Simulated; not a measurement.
The numbers below are computed, except where a source is named.
Task: The mean radii <r> (bohr) of the occupied orbitals of an atom or ion are listed with their occupations. Code: a radial shooting solver on a logarithmic mesh with Libxc functionals. Model: Dirac Kohn-Sham, BLYP, spin-unpolarised, spherical densities, finite nucleus; Fermi nuclear charge, rms radius of each element as measured or else 0.836 A^(1/3) + 0.57 fm.

| orbital | occ. | <r> |
|---|---|---|
| 1s1/2 | 2 | 0.01505 |
| 2s1/2 | 2 | 0.06253 |
| 2p1/2 | 2 | 0.05102 |
| 2p3/2 | 4 | 0.06045 |
| 3s1/2 | 2 | 0.1626 |
| 3p1/2 | 2 | 0.1532 |
| 3p3/2 | 4 | 0.1703 |
| 3d3/2 | 4 | 0.1475 |
| 3d5/2 | 6 | 0.1526 |
| 4s1/2 | 2 | 0.3565 |
| 4p1/2 | 2 | 0.3563 |
| 4p3/2 | 4 | 0.3915 |
| 4d3/2 | 4 | 0.3923 |
| 4d5/2 | 6 | 0.4033 |
| 4f5/2 | 6 | 0.4042 |
| 4f7/2 | 8 | 0.4100 |
| 5s1/2 | 2 | 0.7690 |
| 5p1/2 | 2 | 0.8103 |
| 5p3/2 | 4 | 0.8939 |
| 5d3/2 | 4 | 1.049 |
| 5d5/2 | 6 | 1.082 |
| 6p1/2 | 2 | 1.991 |
| 6p3/2 | 1 | 2.200 |
| 5f5/2 | 2 | 2.309 |

Name the element and its charge. Open shells, if any, fill j = l - 1/2 first.

Result: Z = 86, radon, charge +3: Rn3+ in [Xe] 4f14 5d10 6p3 5f2. The 1s radius gives Z: for a bare nucleus <r> = (2 gamma + 1)/(2Z) with gamma = sqrt(1 - (Z/c)^2), 0.01487 bohr for Z = 86, and screening makes it slightly larger (0.01505 here). The occupations add up to 83, and the charge is Z minus that.

The run behind this took 0.2 s (wall time) on one thread (processor not recorded).
